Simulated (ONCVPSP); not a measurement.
# Plane-wave convergence, ONCV potential for praseodymium

- Element: praseodymium (Pr)
- Generator: ONCVPSP 4.0.1
- Type: optimised norm-conserving Vanderbilt (ONCV)
- Functional: PW91
- Relativity: scalar-relativistic
- Frozen core: [Kr] 4d10
- Valence charge: 13
- Reference configuration: 4f3 5s2 5p6 6s1 (charge +1)
- Partial waves: 5s+6s: rc 2.10 bohr, ncon 3, nbas 7, qcut 4.7 1/bohr, 3 projectors, debl 3.7 Ha; 5p: rc 2.45 bohr, ncon 3, nbas 6, qcut 8.5 1/bohr, 2 projectors, debl 1.8 Ha; d scattering state at 0.41 Ha: rc 2.35 bohr, ncon 5, nbas 10, qcut 4.6 1/bohr, 3 projectors, debl 2.1 Ha; 4f: rc 1.70 bohr, ncon 5, nbas 10, qcut 8.3 1/bohr, 2 projectors, debl 1.5 Ha
- Local potential: polynomial inside 1.45 bohr (lpopt 5, dvloc0 1 Ha)
- Core correction: Teter function, fcfact 2.5, rcfact 1.7

In the d channel the program set the typed energies aside and used 0.050, 2.150, 4.250 Ha.

Problem. For each optimised wave give the share of its norm inside rc, the residual kinetic energy above qcut (Ha) and the cutoffs (Ha) for errors of 10, 1, 0.1 and 0.01 mHa per electron.

Solution.

```
         wave  norm inside rc  residual KE  10 mHa  1 mHa  0.1 mHa  0.01 mHa
           5s           0.883      6.1e-05     6.4    8.7     11.0      33.8
           6s           0.056      3.9e-05     4.8    8.2     10.3      16.9
s projector 3           0.113      1.9e-03     9.7   11.8     29.1      50.3
           5p           0.873      2.0e-09     6.8   12.0     15.0      17.1
p projector 2           0.125      8.4e-10     5.2   12.8     16.3      19.1
d projector 1           0.137      3.8e-06     4.0    5.9      7.4       9.2
d projector 2           0.151      6.0e-05     6.4    7.6      9.8      22.8
d projector 3           0.153      9.2e-04     8.5   10.1     14.8      69.8
           4f           0.824      5.9e-03    33.1  102.8    146.5     164.2
f projector 2           0.080      5.9e-03    32.8   57.1    160.0     181.0
```

The occupied waves need 103 Ha and 146 Ha for 1 and 0.1 mHa. Tests left out (the all-electron energies of this program are off by 10 to 40 meV for near-neutral 4f atoms).

Cost: the ONCVPSP run behind this took 7 s of wall time on one thread (processor not recorded).
